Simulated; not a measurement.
Lr III, configuration [Rn] 5f14 7s1.

All-electron calculation, scalar-relativistic Kohn-Sham, r2SCAN, spin-unpolarised, spherical densities, finite nucleus; meta-GGA in the generalised Kohn-Sham scheme; Fermi nuclear charge, rms radius 5.95 fm (estimated from 0.836 A^(1/3) + 0.57 fm). Program: a radial shooting solver on a logarithmic mesh with Libxc functionals.

Energy parts (hartree):
| part | energy |
|---|---|
| total | -37495.8856 |
| kinetic | 46614.3884 |
| electron-nucleus | -97186.9294 |
| Hartree | 13658.2632 |
| exchange-correlation | -581.6077 |

Orbitals (lengths in bohr, moments of r in powers of bohr):
| orbital | occ. | eigenvalue (hartree) | <r^2> |
|---|---|---|---|
| 1s | 2 | -5656.627 | 0.0001869 |
| 2s | 2 | -1108.800 | 0.002747 |
| 2p | 6 | -878.2335 | 0.002641 |
| 3s | 2 | -290.7558 | 0.01766 |
| 3p | 6 | -228.1706 | 0.01999 |
| 3d | 10 | -183.0565 | 0.01687 |
| 4s | 2 | -79.51545 | 0.07966 |
| 4p | 6 | -59.12883 | 0.09633 |
| 4d | 10 | -41.84729 | 0.1041 |
| 4f | 14 | -24.73960 | 0.09727 |
| 5s | 2 | -19.09756 | 0.3225 |
| 5p | 6 | -12.54779 | 0.4195 |
| 5d | 10 | -6.53378 | 0.5605 |
| 6s | 2 | -3.26134 | 1.546 |
| 6p | 6 | -1.73285 | 2.502 |
| 5f | 14 | -1.05086 | 1.173 |
| 7s | 1 | -0.65917 | 10.20 |

The highest occupied level is 7s at -17.937 eV. For comparison, the ionisation energy in NIST's Atomic Spectra Database is 21.80 eV (theoretical). In exact Kohn-Sham theory the highest level is minus the ionisation energy, but local and semilocal functionals leave it too shallow, through self-interaction and a potential that decays too fast; potentials with the right tail come closer. Summed over all electrons, <r^2> = 56.98 bohr^2, which gives a Langevin (diamagnetic) susceptibility term of -45.1 x 10^-6 cm^3/mol. The density falls to 0.001 e/bohr^3 at r = 4.05 bohr. The electron density at the nucleus is 1.781e+07 e/bohr^3 (large components only).

Beside tabulated values, note that spin-unpolarised runs miss the spin-polarisation part of the exchange energy of open shells, and scalar-relativistic runs lack spin-orbit coupling.

The calculation behind this took 0.23 s on one thread (processor not recorded).
